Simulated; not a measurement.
Reactions of AlH7OSi2 (`[SiH3][O][AlH][SiH3]`).

Computed with an electronic-structure code on PBE0-D4/def2-TZVP structures; ΔE is electronic, products minus reactants. CCSD(T)/CBS adds triple-zeta CCSD(T) − MP2 to the extrapolated MP2 energy (def2 sets, frozen cores). This one scheme is used for every species. Double bonds are as drawn, so ΔE can hold a change between cis and trans. def2 core potentials past Kr. For Sn outer-core shells are correlated without core-valence functions, which leaves a few kJ/mol of doubt a bond. One conformer a species, not always the lowest.

Problem. Order these by ΔE at CCSD(T)/CBS, lowest first. (Best estimate.)
A. `[SiH3][O][AlH][SiH3]` + `O=C[SiH](O)Cl` → `O=C[SiH](Cl)O[SiH3]` + `[OH][AlH][SiH3]`
B. `[SiH3][O][AlH][SiH3]` + `CC(C)S` → `CC(C)S[SiH3]` + `[OH][AlH][SiH3]`
C. `[SiH3][O][AlH][SiH3]` + `BNC=C` → `BN([SiH3])C=C` + `[OH][AlH][SiH3]`
D. `[SiH3][O][AlH][SiH3]` + `B/C=C/CF` → `B/C=[CH]/[AlH][SiH3]` + `FCO[SiH3]`
E. `[SiH3][O][AlH][SiH3]` + `[SnH4]` → `[SiH3][AlH][SnH3]` + `O[SiH3]`
F. `[SiH3][O][AlH][SiH3]` + `FC([SiH3])B[SiH3]` → `[SiH3][BH][AlH][SiH3]` + `FC([SiH3])O[SiH3]`
G. `[SiH3][O][AlH][SiH3]` + `CC1(Cl)C=C1` → `[SiH3]C1(Cl)C=C1` + `[CH3][AlH][O][SiH3]`
H. `[SiH3][O][AlH][SiH3]` + H₂S → `[SiH3][AlH][SH]` + `O[SiH3]`

Solution. G (-5.7 kcal/mol), A (+0.9 kcal/mol), H (+9.7 kcal/mol), B (+12.3 kcal/mol), C (+17.8 kcal/mol), E (+27.2 kcal/mol), D (+46.6 kcal/mol), F (+61.9 kcal/mol).

Largest T1 diagnostic: 0.014, for `[SiH3][BH][AlH][SiH3]`.

Wall times of runs on species here (3 to 15 atoms): PBE0-D4/def2-TZVP relaxation (22 runs), 0.6 to 72 s each on 2 to 4 threads, plus one NVIDIA H100 GPU for 2 of the runs; PBE0-D4/def2-TZVP vibrational analysis (14 runs), 2.9 s to 3.6 min each on 2 to 4 threads, plus one NVIDIA H100 GPU for one of the runs. They ran on various AMD EPYC, Arm Neoverse and Intel Xeon processors (where recorded). Some hosts and some GPUs were shared with other jobs. The program was a development build.
